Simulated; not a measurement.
The numbers below are computed, except where a source is named.
All-electron atom: Cf in [Rn] 5f10 6d2 (not the ground configuration). Code: a radial shooting solver on a logarithmic mesh with Libxc functionals. Model: Dirac Kohn-Sham, LDA (Slater exchange, Perdew-Wang correlation), spin-unpolarised, spherical densities, finite nucleus; open shells fill j = l - 1/2 first; Fermi nuclear charge, rms radius 5.84 fm (estimated from 0.836 A^(1/3) + 0.57 fm).

Normalised radial functions P(r) = r R(r) (large component), r in bohr:

r            6p1/2
0.0007172   0.0118
0.0009955   0.0156
0.001393    0.0210
0.001934    0.0282
0.002706    0.0387
0.003787    0.0534
0.005257    0.0732
0.007356    0.1003
0.01021     0.1327
0.01429     0.1670
0.01984     0.1880
0.02776     0.1709
0.03884     0.0835
0.05392    -0.0741
0.07546    -0.2329
0.1047     -0.2229
0.1466      0.0532
0.2051      0.3457
0.2847      0.1892
0.3984     -0.3544
0.5531     -0.4735
0.774       0.1905
1.083       0.8797
1.503       0.9160
2.104       0.5202
2.921       0.1788
4.087       0.0330
5.673       0.0030
7.939       0.0001
11.11       0.0000
15.42       0.0000

6p1/2: eigenvalue -33.586 eV, 4 radial nodes at r = 0.0468, 0.139, 0.322, 0.718 bohr, <r> = 1.46 bohr, 90 % of the charge inside 2.12 bohr.

Cost: the calculation behind this needed 0.31 s on one thread (processor not recorded).
